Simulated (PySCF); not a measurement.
A GIAO shielding run with PySCF (density fitting, scalar relativity only through the core potential, gas phase) on Hf(C5H4Me)F3, C$_{6}$H$_{7}$F$_{3}$Hf:

```
$ OMP_NUM_THREADS=1 python probes_run.py task.json out

{"job": {"kind": "nmr", "xc": "KT2", "basis": {"default": "pcSseg-1", "Hf": "def2-TZVP"}, "pop": false}, "charge": 0, "multiplicity": 1}
Hf    -0.248314    -0.501399    -1.553595
C      0.333633     0.533123     0.669909
C      1.216928     1.740033     0.706377
C     -1.083522     0.522082     0.576772
C     -1.526741    -0.824611     0.574454
C     -0.385160    -1.657814     0.667058
C      0.757947    -0.822800     0.721916
H      2.187161     1.541913     0.228382
H      1.414139     2.041945     1.747662
H      0.751160     2.595438     0.196297
H     -1.719772     1.403706     0.498405
H     -2.560497    -1.161729     0.494142
H     -0.387959    -2.747768     0.669739
H      1.794525    -1.157039     0.772790
F      1.574276    -0.491351    -2.166882
F     -1.072846     1.024075    -2.385053
F     -1.073488    -2.038403    -2.358103
```

Hardware: 1 thread of an Intel Xeon, shared host. The job also computes ring-centre shieldings.

Q: How large is the calculation?

A: 82 electrons, 228 basis functions and 1198 auxiliary functions.

Q: How long does it take, and how much memory does it need?

A: 3 min of wall time, with 14 SCF cycles; peak memory 1.1 GiB. Times on a shared host scatter by some tens of per cent.

Q: And these other runs on the same molecule and hardware: GIAO shielding at PBE0/pcSseg-1 (def2-TZVP on Hf)?

A: PBE0/pcSseg-1 (def2-TZVP on Hf): 228 functions, 2.7 min.
